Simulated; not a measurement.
Kr2.5+, configuration [Ar] 3d10 4s2 4p(up 2.5, down 1) (fractional occupations, a model configuration). Method: scalar-relativistic Kohn-Sham, BLYP, spin-polarised, spherical densities, finite nucleus; Fermi nuclear charge, rms radius 4.1884 fm; computed with a radial shooting solver on a logarithmic mesh with Libxc functionals.

X-ray form factor f0, the Fourier transform of the density (f0(0) = 33.5):

sin(theta)/lambda (1/angstrom)  f0 (electrons)
0.05                                    33.079
0.1                                     31.911
0.15                                    30.232
0.2                                     28.319
0.25                                    26.395
0.3                                     24.592
0.4                                     21.472
0.5                                     18.859
0.6                                     16.546
0.8                                     12.621
1                                        9.761
1.25                                     7.579
1.5                                      6.386
2                                        5.058

The calculation behind this took 0.21 s on one thread (processor not recorded).
